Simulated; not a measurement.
Input (PBE0/6-31G*):

Input:
```yaml
crystal:
  periodic: [false, false, false]
  atoms:
    - {symbol: B, position_ang: [-0.85573650, -0.00493450, -0.02237294]}
    - {symbol: N, position_ang: [0.51584742, -0.10079013, 0.00863416]}
    - {symbol: H, position_ang: [-1.47797506, 1.01043132, 0.00900960]}
    - {symbol: H, position_ang: [1.13550828, 0.69831676, 0.06203764]}
    - {symbol: H, position_ang: [1.01021735, -0.97854462, -0.01962167]}
basis:
  gaussian:
    orbitals: 6-31G*
hamiltonian:
  xc: {name: PBE0}
magnetization: {spin_polarized: true, initial_magnetization: 1}
```

Output:

```
WARN dft: RAYON_NUM_THREADS=1 ignored (pool sized by the plan → 1); use --threads N
Functional definition: PBE0
integrals: 0.01 GiB planned
373 factors; integrals over basis functions are off by at most 9.5e-4 eV
mean field: 0.09 GiB planned
mean field evaluation 1: about -2207.2451 eV, gradient 3.1e1 eV
mean field evaluation 2: about -2203.7674 eV, gradient 4.1e1 eV
mean field evaluation 4: about -2210.9475 eV, gradient 8.1e-1 eV
mean field evaluation 8: about -2210.9508 eV, gradient 1.5e-2 eV
mean field evaluation 16: about -2210.9508 eV, gradient 4.2e-5 eV
mean field -2210.95083877 eV, -81.2509446886 hartree, gradient 4.2e-5 eV, S^2 0.753372; 0 other end points of the search recorded, 0 dependent functions left out
reference -2210.95085540 eV, -81.2509452995 hartree; 8, 7 occupied and 28, 29 virtual orbitals, 373 factors
Total energy: -2210.95085540 eV, -81.2509452995 hartree
```
